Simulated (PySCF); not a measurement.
# Pu⁷⁹⁺: ionisation energy

Pu⁷⁹⁺ [Ne] 3s2 3p3 [3p1/2^2 3p3/2^1, M_J = 3/2] → Pu⁸⁰⁺ [Ne] 3s2 3p2 [3p1/2^2, M_J = 0], as a difference of total energies. Computed with PySCF 2.14 in an uncontracted even-tempered set (17 s from 32 bohr⁻², ratio 2.4; 15 p from 42 bohr⁻², ratio 2.4; 4 d from 140 bohr⁻², ratio 2.6; 4 f from 210 bohr⁻², ratio 2.6), with the two-component X2C-1e Hamiltonian. Correlated levels: 1s2 frozen; the 50 highest virtual spinors dropped. "Screened" scales the spin-orbit matrix elements by Boettger's factors to mimic the two-electron term; Breit and QED terms are absent.

| method | ionisation energy (eV) |
| --- | --- |
| GHF (spin-free) | 11075.7 |
| GMP2 (spin-free) | 11076.4 |
| GHF (screened spin-orbit) | 10737.7 |
| GMP2 (screened spin-orbit) | 10738.5 |

Breit and QED terms and the two-electron picture change are absent.

The spin-free rows relax to the high-spin LS determinant and lack the spin-orbit shift.

The labels give the starting determinants; with spin-orbit coupling the two ends relaxed to ⟨J²⟩ = 3.75, ⟨L²⟩ = 2.71, ⟨S²⟩ = 1.52 and ⟨J²⟩ = 0.00, ⟨L²⟩ = 1.39, ⟨S²⟩ = 1.39.

For comparison: 10730 ± 140 eV (theoretical estimate listed by NIST; NIST Atomic Spectra Database, ionization energies).
